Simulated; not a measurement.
C3H8BN, singlet, geometry from GFN2-xTB; CASSCF(2,3)/6-31G.

The program was given this input:
Input:
```yaml
crystal:
  periodic: [false, false, false]
  atoms:
    - {symbol: B, position_ang: [0.88257673, -1.16393495, -0.64767603]}
    - {symbol: H, position_ang: [1.40654824, -1.85602670, 0.17181090]}
    - {symbol: H, position_ang: [1.64607713, -0.76040016, -1.47186437]}
    - {symbol: C, position_ang: [-0.46459826, -1.83603183, -1.29181892]}
    - {symbol: H, position_ang: [-0.97082065, -1.16209271, -1.98100142]}
    - {symbol: H, position_ang: [-1.18328430, -2.12886637, -0.52814705]}
    - {symbol: H, position_ang: [-0.19652675, -2.73038923, -1.84769267]}
    - {symbol: C, position_ang: [-0.53902934, 2.08281248, 1.31057453]}
    - {symbol: C, position_ang: [-0.00913608, 0.94154390, 0.62615603]}
    - {symbol: N, position_ang: [0.42726024, 0.02820069, 0.08065843]}
    - {symbol: H, position_ang: [-1.59323592, 1.91946692, 1.53574656]}
    - {symbol: H, position_ang: [-0.44072800, 2.96920721, 0.68337416]}
    - {symbol: H, position_ang: [0.00484696, 2.24142373, 2.24207511]}
basis:
  gaussian:
    orbitals: 6-31G
hamiltonian:
  xc: hf
magnetization: {spin_polarized: false}
correlation: {active_space: {window: {electrons: 2, orbitals: 3}}}
```

What the program printed (banner, timings and long lists left out):

```
Functional definition: HF
895 factors; integrals over basis functions are off by at most 1.8e-4 eV
mean field evaluation 1: about -5364.4051 eV, gradient 3.6e1 eV
mean field evaluation 2: about -5364.4079 eV, gradient 3.6e1 eV
mean field evaluation 4: about -5368.1184 eV, gradient 4.9e0 eV
mean field evaluation 8: about -5368.2001 eV, gradient 1.6e-5 eV
mean field -5368.19973279 eV, -197.2777014836 hartree, gradient 2.7e-6 eV, S^2 0.000000; 0 other end points of the search recorded, 0 dependent functions left out
reference -5368.19973279 eV, -197.2777014836 hartree; 19, 19 occupied and 42, 42 virtual orbitals, 895 factors
state -5369.02255050 eV, -197.3079394765 hartree
Total energy: -5369.02255050 eV, -197.3079394765 hartree
```
